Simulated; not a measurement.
Coulomb parameter of the 5f shell of the californium ion Cf2+ in the model configuration [Rn] 5f8.5 7s1.5, as a second difference U = [E(n + 0.5) + E(n - 0.5) - 2 E(n)] / (0.5)^2 with all orbitals relaxed. "Bare": the charge of the atom changes with n. "Screened": the 7s shell takes up the change at fixed total charge, which measures U(5f,5f) + U(7s,7s) - 2 U(5f,7s). Calculated with a radial shooting solver on a logarithmic mesh with Libxc functionals: scalar-relativistic Kohn-Sham, r2SCAN, spin-unpolarised, spherical densities, finite nucleus; meta-GGA in the generalised Kohn-Sham scheme; Fermi nuclear charge, rms radius 5.84 fm (estimated from 0.836 A^(1/3) + 0.57 fm).

| case | configuration | E - E(n) (eV) |
|---|---|---|
| start | [Rn] 5f8.5 7s1.5 | 0.000 |
| bare +0.5 | [Rn] 5f9 7s1.5 | -11.908 |
| bare -0.5 | [Rn] 5f8 7s1.5 | 15.610 |
| screened +0.5 | [Rn] 5f9 7s1 | -4.253 |
| screened -0.5 | [Rn] 5f8 7s2 | 5.358 |

U(bare) = 14.810 eV, U(screened by 7s) = 4.420 eV, against the Slater integral F0(5f,5f) = 22.369 eV with frozen orbitals.

Time and hardware: 5 timed runs behind this needed 0.15 to 0.16 s of wall time each (median 0.16 s), on one thread (processor not recorded).
